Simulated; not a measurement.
One geometry of ReO3(CH3) (CH₃O₃Re), several levels of theory.

```yaml
crystal:
  periodic: [false, false, false]
  atoms:
    - {symbol: Re, position_ang: [0.469563, 0.817319, 0.321216]}
    - {symbol: O, position_ang: [0.376104, 0.772939, 2.015261]}
    - {symbol: O, position_ang: [2.062416, 0.695462, -0.251765]}
    - {symbol: O, position_ang: [-0.370400, 2.131219, -0.348397]}
    - {symbol: C, position_ang: [-0.506804, -0.882227, -0.346633]}
    - {symbol: H, position_ang: [-0.003574, -1.771963, 0.061664]}
    - {symbol: H, position_ang: [-0.474569, -0.907382, -1.446561]}
    - {symbol: H, position_ang: [-1.552736, -0.855377, -0.004785]}
basis:
  gaussian: {orbitals: def2-TZVP, initial_orbitals: start.molden}
hamiltonian: {xc: lda}
scf: {omitted_lower_state_checks: [starts]}
output: {orbitals: {seedname: orbitals}}
```

The file start.molden holds the orbitals of an earlier run on this structure, at another level or in another basis.

```sh
$ dft run in.yaml --threads 4 --pin off --events-out ev --progress --plain --max-ram 3916MiB
```

Shortened log:

```
Functional definition: SPW92
1107 factors; their error is unknown
mean field evaluation 1: about -9307.6123 eV, gradient 4.4e1 eV
mean field evaluation 2: about -9308.0925 eV, gradient 8.0e-1 eV
mean field evaluation 4: about -9308.0806 eV, gradient 2.4e-1 eV
mean field -9308.08064772 eV, -342.0656545601 hartree, gradient 6.7e-5 eV, S^2 0.000000; 0 other end points of the search recorded, 0 dependent functions left out
reference -9308.08068317 eV, -342.0656558627 hartree; 24, 24 occupied and 158, 158 virtual orbitals, 1107 factors
Total energy: -9308.08068317 eV, -342.0656558627 hartree
Checks for a lower state left out: starts
```

Run time 0.95 s (4 threads of Arm Neoverse V1 on a shared host).

As the first input, with `hamiltonian: {xc: r2scan, dispersion: d4}` (abridged; 4.1 s):

```
Functional definition: r2SCAN
mean field -9361.99530726 eV, -344.0469817536 hartree, gradient 8.9e-6 eV, S^2 0.000000
Total energy: -9362.03848098 eV, -344.0485683585 hartree
Checks for a lower state left out: starts
```

The first input with `correlation: {method: ccsd_t}` and without the key `hamiltonian` (abridged; 1.8 min):

```
Functional definition: HF
mean field -9302.23968198 eV, -341.8510030281 hartree, gradient 1.7e-6 eV, S^2 0.000000
4 core orbitals not correlated: weight in the atoms' cores, before any rotation towards them, 1.000 or more for the frozen orbitals, at most 0.000 for the correlated occupied ones
second order -39.33807806 eV of doubles, -0.00000000 eV of singles
cycle   1  -33.58878611 eV  change     5.7e0 eV  update   3.4e-1
cycle   2  -36.03893719 eV  change    -2.5e0 eV  update   2.4e-1
cycle   3  -36.49019878 eV  change   -4.5e-1 eV  update   3.7e-2
cycle   4  -36.48561717 eV  change    4.6e-3 eV  update   1.7e-2
cycle   5  -36.48435194 eV  change    1.3e-3 eV  update   3.7e-3
cycle   6  -36.48740146 eV  change   -3.0e-3 eV  update   1.5e-3
cycle   7  -36.48630851 eV  change    1.1e-3 eV  update   9.3e-4
cycle   8  -36.48513701 eV  change    1.2e-3 eV  update   4.0e-4
cycle   9  -36.48545345 eV  change   -3.2e-4 eV  update   2.2e-4
cycle  10  -36.48564516 eV  change   -1.9e-4 eV  update   9.6e-5
cycle  11  -36.48551381 eV  change    1.3e-4 eV  update   6.0e-5
cycle  12  -36.48548700 eV  change    2.7e-5 eV  update   2.1e-5
perturbative correction -2.31417320 eV, -0.0850442966 hartree
Total energy: -9341.03934218 eV, -343.2768642412 hartree
Checks for a lower state left out: starts
```

Geometry: PBE0-D4/def2-SVP.

In the def2 sets Re takes a core potential; there is no spin–orbit coupling. Correlated methods freeze 4 core orbitals; core or outer-core shells of Re are correlated, in sets that lack core-valence functions. At CCSD(T)/def2-TZVP the test of the restricted singlet for broken spin symmetry was undecided.
